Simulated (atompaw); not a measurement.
# Logarithmic derivatives: Cm (Z = 96), PAW (atompaw)

- Element: Cm (Z = 96)
- Generator: atompaw 4.2.0.5
- Type: PAW
- Functional: PBE
- Relativity: scalar-relativistic
- Frozen core: [Xe] 4f14 5d10 6s2
- Valence charge: 16
- Reference configuration: 5f7 6p6 6d1 7s1.5 7p0 (charge +0.5)
- Partial waves: 7s (bound): rc 3.00 bohr; 7s channel at 4.85 Ry: rc 3.00 bohr; 6p (bound): rc 3.00 bohr; 7p (bound, empty): rc 3.00 bohr; 6d (bound): rc 3.00 bohr; 6d channel at 2.7 Ry: rc 3.00 bohr; 5f (bound): rc 1.30 bohr; 5f channel at 3.5 Ry: rc 1.30 bohr
- Local potential: troulliermartins scheme with l = 4 at 0.5 Ry, radius 2.95 bohr
- Core correction: smooth core density matched at 2.15 bohr
- Augmentation charge: besselshape compensation charge, radius 2.75 bohr; PAW radius 3.00 bohr; waves and projectors: custom polynom2 7 10 vanderbiltortho

The phase is arctan(r·u′/u) with u = r·R(r), unwrapped; energies in Ry, scanned from -4 to 5 Ry. A pole is an energy at which the radial function vanishes at the test radius. The pseudo phase is shifted by a multiple of π to meet the all-electron one at the reference energy, and phase errors are pseudo minus all-electron; the curves can meet again beyond the range given. Levels narrower than the energy grid can be missing from the lists of poles.

Question: For each channel, where are the poles, and over which energies does the pseudopotential scatter like the atom?

Answer:

```
channel  radius (bohr)  reference energy (Ry)  poles, all-electron  poles, pseudo  unbroken range about the reference energy with phases within 0.05 rad  phase error 1 Ry above the reference energy (rad)
      s           3.02                  -0.52                 1.78     0.44, 1.81                                                              below 0.2                                             -1.139
      p           3.02                  -0.23          -1.97, 3.59    -1.97, 3.12                                                              below 3.3                                             -0.002
      d           3.02                  -0.35                 0.51           0.51                                                        the whole range                                             +0.001
      f           3.02                  -0.72          -0.67, 3.47    -0.67, 3.47                                                              below 1.2                                             +0.006
```

A Bessel basis up to 400 Ry misses an occupied level by 0.02 Ry, so cutoffs and ghosts were not judged.

Phases in the s channel:

```csv
E (Ry),all-electron,pseudo
-4.00,1.406,1.376
-3.76,1.387,1.368
-3.52,1.374,1.359
-3.28,1.361,1.348
-3.04,1.347,1.335
-2.80,1.331,1.321
-2.56,1.313,1.303
-2.32,1.291,1.282
-2.08,1.264,1.255
-1.84,1.229,1.220
-1.60,1.181,1.173
-1.36,1.114,1.106
-1.12,1.010,1.004
-0.88,0.834,0.830
-0.64,0.502,0.500
-0.40,-0.090,-0.092
-0.16,-0.701,-0.718
0.08,-1.054,-1.089
0.32,-1.240,-1.323
0.56,-1.350,-4.327
0.80,-1.421,-4.528
1.04,-1.472,-4.597
1.28,-1.511,-4.643
1.52,-1.542,-4.678
1.76,-1.569,-4.707
2.00,-1.592,-4.732
2.24,-1.614,-4.755
2.48,-1.635,-4.776
2.72,-1.655,-4.798
2.96,-1.677,-4.820
3.20,-1.700,-4.844
3.44,-1.726,-4.871
3.68,-1.758,-4.902
3.92,-1.797,-4.941
4.16,-1.849,-4.993
4.40,-1.923,-5.066
4.64,-2.039,-5.181
4.88,-2.245,-5.387
```

The atompaw run behind this took 11 s on one thread (processor not recorded).
